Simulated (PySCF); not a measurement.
CH5AlBrNO, singlet, geometry from GFN2-xTB (such geometries of metal compounds can be far from the true shape).

Here is a job for PySCF.
```python
from pyscf import gto, scf, dft

mol = gto.Mole()
mol.atom = '''
    Al    0.68163781    0.29115332    0.05148842
    Br   -1.46391477   -0.05771699    0.61090875
    O     1.25898574   -0.52374113   -1.25191717
    C     1.83670721   -1.17136063   -2.34783597
    H     1.94274073   -2.23710760   -2.13356447
    H     1.20260428   -1.04568888   -3.22833183
    H     2.82278784   -0.74963725   -2.55492139
    N     1.63190193    1.41604679    1.03555884
    H     1.29015824    1.92488800    1.83764290
    H     2.60199158    1.64841237    0.88146055
'''
mol.basis = 'def2-svpd'
mol.verbose = 4
mol.max_memory = 1800
mol.build()

mf = dft.RKS(mol)
mf.xc = 'pbe'
mf = mf.density_fit(auxbasis='def2-universal-jkfit')
mf.kernel()
```

Q: What does this run give for the nuclear repulsion energy, number of basis functions, HOMO-LUMO gap, Mulliken (on the basis functions themselves) charges in atom order, dipole moment?

A: 
| Item | Value |
|---|---|
| nuclear repulsion energy | 382.9526 Eh |
| number of basis functions | 168 |
| HOMO-LUMO gap | 4.82 eV |
| Mulliken (on the basis functions themselves) charges in atom order | Al1 0.05, Br2 -0.49, O3 -0.14, C4 0.86, H5 -0.09, H6 -0.09, H7 -0.09, N8 0.23, H9 -0.09, H10 -0.13 |
| dipole moment | 2.50 D |
